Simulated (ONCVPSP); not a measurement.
PBE ONCV dataset for gold, scalar-relativistic all-electron reference.

The input file (ONCVPSP 4.0.1):

```
# ATOM AND REFERENCE CONFIGURATION
# atsym  z   nc   nv     iexc    psfile
  Au 79.00   10    3        4      upf
#
#   n    l    f
    1    0    2.00
    2    0    2.00
    2    1    6.00
    3    0    2.00
    3    1    6.00
    3    2   10.00
    4    0    2.00
    4    1    6.00
    4    2   10.00
    4    3   14.00
    5    0    2.00
    5    1    6.00
    5    2   10.00
#
# PSEUDOPOTENTIAL AND OPTIMIZATION
# lmax
    2
#
#   l,   rc,      ep,       ncon, nbas, qcut
    0    1.40    0.00    4    7   11.00
    1    1.35    0.00    3    7   11.00
    2    1.60    0.00    3    8    5.80
#
# LOCAL POTENTIAL
# lloc, lpopt,  rc(5),   dvloc0
    4    2    1.20    1.00
#
# VANDERBILT-KLEINMAN-BYLANDER PROJECTORs
# l, nproj, debl
    0    2    1.80
    1    2    3.70
    2    1    3.70
#
# MODEL CORE CHARGE
# icmod, fcfact, rcfact
    3    6.00    1.65
#
# LOG DERIVATIVE ANALYSIS
# epsh1, epsh2, depsh
   -6.00    5.00    0.04
#
# OUTPUT GRID
# rlmax, drl
    6.00    0.01
#
# TEST CONFIGURATIONS
# ncnf
    4
# nvcnf
#   n    l    f
    4
    5    0    2.00
    5    1    6.00
    5    2   10.00
    6    0    1.00
#
    3
    5    0    2.00
    5    1    6.00
    5    2    9.00
#
    3
    5    0    2.00
    5    1    6.00
    5    2    8.00
#
    4
    5    0    2.00
    5    1    6.00
    5    2    9.00
    6    0    1.00
#
```

Command:

```bash
oncvpsp.x < Au.dat > Au.out
```

Output (shortened: citation, most of the input echo, consistency checks and plot data are left out):

```
ONCVPSP  (Optimized Norm-Conservinng Vanderbilt PSeudopotential)
scalar-relativistic version 4.0.1

#   n    l    f        energy (Ha)
    1    0    2.00    -2.9692385E+03
    2    0    2.00    -5.2413205E+02
    2    1    6.00    -4.5307749E+02
    3    0    2.00    -1.2394534E+02
    3    1    6.00    -1.0334021E+02
    3    2   10.00    -8.1353472E+01
    4    0    2.00    -2.7145926E+01
    4    1    6.00    -2.0391011E+01
    4    2   10.00    -1.2287326E+01
    4    3   14.00    -3.2920663E+00
    5    0    2.00    -4.2951985E+00
    5    1    6.00    -2.5115943E+00
    5    2   10.00    -5.6330305E-01

Reference configufation results
  iterations    26
  all-electron total energy (Ha)   -1.90115247D+04

Begin loop to  construct optimized pseudo wave functions
and semi-local pseudopoentials for all angular momenta

WARNING wellstate: negative energy specified for n= 6 l=  0
WARNING scattering state with energy  0.25000000
WARNING will be used for the first projector

   Wellstate for l =  0  n =  7
     eigenvalue =   0.2500
     asymptotic potential =   0.7500
     half-point radius =  4.9658

Calculating optimized projector #   1

 for l=   0

    Fraction of norm inside rc  0.930568
    Optimizing pswf for qcut=  10.99 a_B^-1,  ecut=  60.43 Ha
    Residual kinetic energy error=  2.22D-07 Ha
 ERROR pspot:  first pseudo wave function has node,          program will stop
 ERROR pspot: try changing psp parameters for this l
```

The run stopped because the optimised pseudo-wave of the first projector has a node, so the radial equation cannot be inverted for a potential.

The run took about 0.21 s on one core of a shared server CPU.
